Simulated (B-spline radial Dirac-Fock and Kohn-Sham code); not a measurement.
# Am¹⁹⁺: scattering cross sections and density moments

System: the Am¹⁹⁺ ion, configuration 1s2 2s2 2p6 3s2 3p6 3d10 4s2 4p6 4d10 4f14 5s2 5p6 5d8.

The computed values come from a radial finite-basis atomic code: Dirac-Fock densities.

```
Sum of ⟨r⟩                          : 24.86 bohr
Sum of ⟨r²⟩                         : 13.57 bohr²
Sum of ⟨1/r⟩                        : 819.38 per bohr
Langevin diamagnetic susceptibility : -10.7 × 10⁻⁶ cm³/mol
Lamb shielding (α²/3)Σ⟨1/r⟩         : 14540 ppm
```

Coherent scattering is the Thomson cross section weighted by f₀², without anomalous dispersion; incoherent scattering is Klein-Nishina weighted by S. The Lamb formula is the non-relativistic shielding expression. Electron correlation is left out. A dash stands where the photon energy is too low for the approximation behind that column; near and below the binding energies the other columns are rough too.

| hν (keV) | coherent (b) | incoherent (b) | incoherent per electron (b) |
| --- | --- | --- | --- |
| 2 | 3716 | – | – |
| 5 | 3176 | 3.377 | 0.0444 |
| 10 | 2165 | 8.499 | 0.112 |
| 20 | 1103 | 16.26 | 0.214 |
| 50 | 322.3 | 26.29 | 0.346 |
| 100 | 106.6 | 29.42 | 0.387 |
| 200 | 32.20 | 27.62 | 0.363 |
| 1000 | 1.601 | 15.80 | 0.208 |

Incoherent scattering overtakes coherent scattering between 200 and 1000 keV.
